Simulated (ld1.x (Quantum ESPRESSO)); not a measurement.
An odd input for ld1.x (Quantum ESPRESSO) 7.5 (thorium (Th))

Command:

```bash
ld1.x < Th.in > Th.out
```

Input:

```
&input
   title='Th', zed=90., rel=1, dft='PBESOL', iswitch=3,
   config='[Rn] 5f0 6d2 7s2 7p0',
   nld=4, rlderiv=4.65, eminld=-5.0, emaxld=5.0, deld=0.02
 /
 &inputp
   pseudotype=3, lpaw=.true., tm=.true., lloc=-2, rcloc=3.40,
   nlcc=.true., new_core_ps=.true., rcore=1.00,
   which_augfun='BESSEL', rmatch_augfun=1.10,
   file_pseudopw='Th.UPF', file_wfcaegen='ae.wfc', file_wfcncgen='nc.wfc', file_beta='beta', file_chi='chi', file_wfcusgen='us.wfc'
 /
7
6S  1  0   2.00   0.00  2.05  2.40  0.0
7S  2  0   2.00   0.00  2.05  2.40  0.0
6P  2  1   6.00   0.00  2.55  3.20  0.0
7P  3  1   0.00   0.00  2.55  3.20  0.0
6D  3  2   2.00   0.00  3.70  4.30  0.0
6D  3  2   0.00   4.10  3.70  4.30  0.0
5F  4  3   0.00   0.00  1.15  1.45  0.0
5F  4  3   0.00   0.05  1.15  1.45  0.0
 &test
   configts(1)='5f0 6s2 6p6 6d2 7s2 7p0'
 /
```

This is an input that runs to its end, with one change: count of waves off by -1.

**Question.** How does the run end?

**Answer.** The program runs through. The occupied levels of the test differ from the all-electron ones by at most 0.00018 Ry (unchanged input: 0.00018 Ry). Messages: US requires at least two energies per channel 5F.

```
     n l     nl             e AE (Ry)        e PS (Ry)    De AE-PS (Ry)
     4 3     5F   1( 0.00)       -0.28212       -0.28235        0.00023
     1 0     6S   1( 2.00)       -3.37768       -3.37770        0.00002
     2 1     6P   1( 6.00)       -1.71611       -1.71630        0.00018
     3 2     6D   1( 2.00)       -0.22803       -0.22813        0.00010
     2 0     7S   1( 2.00)       -0.32688       -0.32684       -0.00004
     3 1     7P   1( 0.00)       -0.09028       -0.09018       -0.00010

     eps = 1.9E-15  iter = 14

     Etot =  -52882.097885 Ry,  -26441.048942 Ha, -719497.595521 eV
     Etotps =  -952.599405 Ry,    -476.299703 Ha,  -12960.775175 eV

     Ekin =     143.632113 Ry,      71.816057 Ha,    1954.214459 eV
     Encl =    -258.615642 Ry,    -129.307821 Ha,   -3518.645060 eV
     Ehrt =      56.220887 Ry,      28.110443 Ha,     764.924135 eV
     Ecxc =    -893.836764 Ry,    -446.918382 Ha,  -12161.268708 eV
     (Ecc =     -87.063063 Ry,     -43.531532 Ha,   -1184.553323 eV)

     ---------------------- End of pseudopotential test ----------------------
```

Run times: of two timed runs behind this, the shorter needed 1.3 s of wall time and the longer 3.6 s, on one thread (processor not recorded).
